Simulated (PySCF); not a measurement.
Spectra and structures to be paired. Theory: PySCF, TDDFT PBE0/def2-SVPD, vertical, gas phase, core orbitals frozen in the response. Geometries: GFN2-xTB; one conformer of each isolated species. Triplets are in the Tamm–Dancoff approximation.

A. `[H]/N=C1\C[C@H](F)[C@@H]1C#N`
B. `CC(=O)n1nncc1F`
C. `COC1=C(F)C=NN=N1`

Lowest singlet levels (six at most, fewer where fewer were computed) with oscillator strengths:

1. 333 nm (f 0.003); 298 nm (f 0.001); 274 nm (f 0.001); 251 nm (f 0.003); 226 nm (f 0.036); 203 nm (f 0.143); T1 2.78 eV
2. 269 nm (f 0.003); 254 nm (f 0.000); 234 nm (f 0.036); 188 nm (f 0.204); 181 nm (f 0.005); 177 nm (f 0.002); T1 3.92 eV
3. 251 nm (f 0.004); 180 nm (f 0.002); 178 nm (f 0.004); 176 nm (f 0.011); 170 nm (f 0.017); 162 nm (f 0.074); T1 4.20 eV

Question: Match each spectrum to its molecule.

Answer: 1 = C, 2 = B, 3 = A.
- A: S1 at 4.95 eV, HOMO→LUMO (97%); Löwdin shares by element: HOMO nitrogen 52% or more, carbon 30% or more (atoms not listed hold the other 17%); LUMO carbon 45% or more, nitrogen 28% or more (atoms not listed hold the other 27%); HOMO -8.10 and LUMO -1.27 eV.
- B: S1 at 4.61 eV, HOMO-1→LUMO (87%), HOMO-2→LUMO (11%); Löwdin shares by element: HOMO (one of a set within 0.03 eV) carbon 50% or more, nitrogen 23% or more, fluorine 11% (atoms not listed hold the other 16%); LUMO nitrogen 25% or more, oxygen 21%, carbon 21% or more (atoms not listed hold the other 33%); HOMO -8.18 and LUMO -2.00 eV; point group Cs, 1 of its 6 listed states under f = 0.0005.
- C: S1 at 3.72 eV, HOMO→LUMO (98%); Löwdin shares by element: HOMO nitrogen 86%, carbon 6% or more; LUMO nitrogen 42% or more, carbon 37% or more (atoms not listed hold the other 22%); HOMO -7.27 and LUMO -1.84 eV; point group Cs.

Run times: 3 timed runs behind this (TDDFT PBE0/def2-SVPD; inputs of 13 atoms) took 31 to 46 s of wall time each, on one thread of Arm Neoverse V1 or Arm Neoverse V2. The hosts were shared, so the times are rough.
